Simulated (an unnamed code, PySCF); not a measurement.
3,4-difluoro-2H-oxete (C3H2F2O), SMILES FC1=C(F)OC1.

Coordinates come from a B3LYP-D3(BJ)/def2-SVP optimisation.

Vertical ionisation energy (IE) and electron affinity (EA) in eV. Rows of orbital energies are one-electron estimates. Where ΔSCF, EOM or ADC give a negative EA the extra electron is unbound and the value depends on the basis.

```
level                                                                       IE     EA
------------------------------------------------------------------------  ----  -----
−ε(HOMO), −ε(LUMO), M06-2X/def2-TZVP (PySCF)                              8.11  -1.89
−ε(HOMO), −ε(LUMO), PBE/def2-TZVP (PySCF)                                 5.33   0.03
ΔSCF, CAM-B3LYP/def2-SVPD (unnamed code), final states of multiplicity 2 and 2  9.44  -1.68
ΔSCF, PBE/def2-SVPD (unnamed code), final states of multiplicity 2 and 2        9.10  -1.47
```

Q: What vertical singlet–triplet gap does ΔSCF give with CAM-B3LYP/def2-SVPD (unnamed code) and with PBE/def2-SVPD (unnamed code)? (Estimate from the structure and the level; the computed values follow.)

A: 4.40 and 4.47 eV (triplet above singlet where positive).
